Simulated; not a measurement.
Gas-phase electronic energies from the program, PBE0-D4/def2-TZVP geometries. CBS: MP2 limit from def2 TZ/QZ plus the TZ coupled-cluster correction, frozen cores. This one scheme is used for every species. Functionals use def2-TZVPP. For Ge outer-core shells are correlated without core-valence functions, which leaves a few kJ/mol of doubt a bond. Scalar relativity is left out up to krypton. One conformer a species, not always the lowest.

Consider the substitution at a C–O bond: `CC[O][GeH3]` + `C#CO` → `C#COCC` + `[OH][GeH3]`.

```
      species  PBE0 energy (Eh)
`CC[O][GeH3]`       -2232.87108
       `C#CO`        -152.42995
     `C#COCC`        -230.97830
 `[OH][GeH3]`       -2154.32795
```

Problem. Work out ΔE.

Solution. ΔE = (-230.97830) + (-2154.32795) − (-2232.87108) − (-152.42995) = -0.00522 Eh = -0.14 eV. CCSD(T)/CBS gives -0.15 eV.

Largest T1 diagnostic among the species: 0.013.

Wall times of runs on species here: CCSD(T)/def2-TZVPP single point (4 runs), 2.5 s to 4.1 min each. They ran on 4 threads of various Arm Neoverse and Intel Xeon processors. Shared hosts; development build.
